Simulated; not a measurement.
All-electron atom: the oxygen ion O4+ in [He] 2s2 (the NIST ground configuration).

Method: non-relativistic Kohn-Sham, PW91, spin-unpolarised, spherical densities, point nucleus; computed with a radial shooting solver on a logarithmic mesh with Libxc functionals.

Energy parts (eV):
| part | energy |
|---|---|
| total | -1859.522 |
| kinetic | 1856.874 |
| electron-nucleus | -4010.877 |
| Hartree | 458.512 |
| exchange-correlation | -164.032 |

Orbitals (lengths in bohr, moments of r in powers of bohr; r(90%) holds 90 % of the orbital's charge):
1s: occ. 2; eigenvalue (eV) -620.5330; r(90%) 0.356; <r^4> 0.007380
2s: occ. 2; eigenvalue (eV) -102.7327; r(90%) 1.43; <r^4> 1.774
2p: occ. 0; eigenvalue (eV) -89.3698; r(90%) 1.39; <r^4> 1.543

The highest occupied level is 2s at -102.73 eV. The electron density at the nucleus is 323 e/bohr^3. Virial ratio -V/T = 2.00143. For comparison, the ionisation energy in NIST's Atomic Spectra Database is 113.90 eV (measured). In exact Kohn-Sham theory the highest level is minus the ionisation energy, but local and semilocal functionals leave it too shallow, through self-interaction and a potential that decays too fast; potentials with the right tail come closer.

The calculation behind this took 0.06 s of wall time on one thread (processor not recorded).
